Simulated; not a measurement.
Consider the redistribution: `FC[B](Cl)[GaH2]` + `O=C(S)O[SiH3]` → `O=[C](S)[GaH2]` + `FCB(Cl)O[SiH3]`.

Calculated with an electronic-structure code (gas phase, PBE0-D4/def2-TZVP geometries, no zero-point term in ΔE). CCSD(T)/CBS is the MP2 limit (def2-TZVPP, def2-QZVPP) plus CCSD(T) − MP2 in def2-TZVPP, frozen cores. For Ga outer-core shells are correlated without core-valence functions, which leaves a few kJ/mol of doubt a bond. Scalar relativity is left out up to krypton. One conformer a species, not always the lowest.

```tsv
species	CCSD(T)/CBS(def2) energy (Eh)
`FC[B](Cl)[GaH2]`	-2548.76454
`O=C(S)O[SiH3]`	-877.69448
`O=[C](S)[GaH2]`	-2436.70640
`FCB(Cl)O[SiH3]`	-989.80274
```

Work out ΔE.

ΔE = (-2436.70640) + (-989.80274) − (-2548.76454) − (-877.69448) = -0.05012 Eh = -1.36 eV.

Largest T1 diagnostic among the species: 0.017.

Wall times of runs on species here: CCSD(T)/def2-TZVPP single point (4 runs), 19 s to 3.9 min each. They ran on 4 threads of Arm Neoverse V2 or Intel Xeon at 2.5 GHz (where recorded). Some shared hosts; development build.
